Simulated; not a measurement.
Z-matrix (Å, degrees):
```
Al
C 1 2.114
Al 1 2.576 2 45.5
Si 1 2.321 2 50.0 3 122.5
H 1 1.810 2 85.6 3 12.2
H 1 1.579 2 137.2 3 -97.2
H 2 1.089 1 136.9 3 124.0
H 3 1.572 1 151.9 2 -150.7
H 4 1.488 1 116.0 2 100.1
H 4 1.489 1 132.5 2 -101.9
```

The species carries charge 0 and has multiplicity 1. The bonds changed during the relaxation, so this is another structure than the one it started from.

Task: List the ωB97M-V/def2-TZVPP orbital energies in eV. (An estimate is asked.)

Result: The calculation gave: Occupied: -1806.35, -1532.51, -1531.97, -280.77, -147.44, -117.15, -116.56, -101.56, -101.54, -101.53, -76.79, -76.69, -76.57, -76.16, -76.11, -76.03, -21.31, -16.45, -15.88, -13.46, -12.78, -11.96, -11.41, -10.52, -9.38, -7.95. Lowest empty: -0.06, 0.81, 1.15, 1.66, 2.31, 2.49, 2.76, 3.12.

Wall times of runs on this molecule (10 atoms): B97M-V/def2-TZVPP single point, 16 s; wB97M-V/def2-TZVPP single point, 21 s. They ran on 2 threads of Arm Neoverse V1. The hosts were shared, and the program was a development build.
